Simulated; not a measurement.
```yaml
crystal:
  periodic: [false, false, false]
  atoms:
    - {symbol: C, position_ang: [-0.858076, 1.710159, -0.093839]}
    - {symbol: D, position_ang: [-0.965601, 0.663037, 0.898691]}
    - {symbol: Al, position_ang: [-0.161134, -0.911599, 0.971766]}
    - {symbol: Si, position_ang: [1.394527, -1.531674, -0.819766]}
    - {symbol: H, position_ang: [-1.818562, 1.925231, -0.576794]}
    - {symbol: H, position_ang: [-0.482031, 2.648373, 0.330893]}
    - {symbol: H, position_ang: [-0.161358, 1.408268, -0.879340]}
    - {symbol: H, position_ang: [-1.605249, 0.913999, 1.639233]}
    - {symbol: H, position_ang: [-0.517100, -1.822857, 2.221986]}
    - {symbol: H, position_ang: [1.530777, -0.481626, -1.870297]}
    - {symbol: H, position_ang: [0.958805, -2.783156, -1.505844]}
    - {symbol: H, position_ang: [2.762001, -1.793356, -0.282688]}
basis:
  gaussian: {orbitals: cc-pVTZ-DK}
hamiltonian: {xc: {name: PBE}}
output: {forces: true}
```

```sh
$ dft run in.yaml --threads 4 --pin off --events-out ev --progress --plain --max-ram 10444MiB
```

Shortened log:

```
Error: YAML parse error: error: line 5 column 16: `D` is not an element symbol (H … Og, case-exact)
 --> <input>:5:16
3 |   atoms:
4 |     - {symbol: C, position_ang: [-0.858076, 1.710159, -0.093839]}
5 |     - {symbol: D, position_ang: [-0.965601, 0.663037, 0.898691]}
6 |     - {symbol: Al, position_ang: [-0.161134, -0.911599, 0.971766]}
7 |     - {symbol: Si, position_ang: [1.394527, -1.531674, -0.819766]}
```

Problem. Something in this input is off. What?

Solution. An element symbol is wrong. The input was rejected before any iteration.
